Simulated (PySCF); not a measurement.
**Open shells across a group: open-shell PAH**

Unrestricted PBE/6-31G*, gas phase, PySCF with density fitting, geometries GFN2-xTB; vertical differences of total energies; blanks did not converge.

Without diffuse functions Rydberg states are missing, so unbound LUMOs, wide gaps and states within about 2 eV of the ionisation energy come out too high, and electron affinities are rough.

```csv
system,multiplicity,<S²>,largest Mulliken spin on one atom,ionisation energy / eV,electron affinity / eV,next higher spin state / eV
[CH]1C=Cc2c3cc4c5cccc6cc7ccc8ccccc8c7c(c7ccc8cc9ccc%10ccc1c2c%10c9c3c8c47)c65 (C43H21),2,0.76,0.21,5.08,1.92,2.01
[CH]1c2cccc3ccc4c5cc6c(cc5c5cccc1c5c4c23)c1ccc2cccc3c4cccc5ccc6c(c54)c1c23 (C43H21),2,0.76,0.35,5.32,1.69,1.82
[CH]1C=Cc2cccc3c2c1cc1c2cccc4cc5c6cc7cccc8ccc9ccc(c%10ccc(c31)c(c42)c%105)c6c9c87 (C43H21),2,0.77,0.27,5.15,1.82,1.48
```

Give the same values for these members.

```csv
system,multiplicity
[CH]1C=Cc2cc3c4c5cccc6cccc(c7cccc(c74)c4c7cc8ccccc8c8ccc9cc1c2c(c9c87)c34)c65 (C43H21),2
```


| system | multiplicity | <S²> | largest Mulliken spin on one atom | ionisation energy / eV | electron affinity / eV | next higher spin state / eV |
| --- | --- | --- | --- | --- | --- | --- |
| [CH]1C=Cc2cc3c4c5cccc6cccc(c7cccc(c74)c4c7cc8ccccc8c8ccc9cc1c2c(c9c87)c34)c65 (C43H21) | 2 | 0.77 | 0.26 | 5.13 | 1.81 | 1.34 |

Run times: 4 timed runs behind this (inputs of 64 atoms) took 2.4 to 8.9 min of wall time each, on 2 threads of various Arm Neoverse and Intel Xeon processors. The hosts were shared with other jobs, which can slow a run.
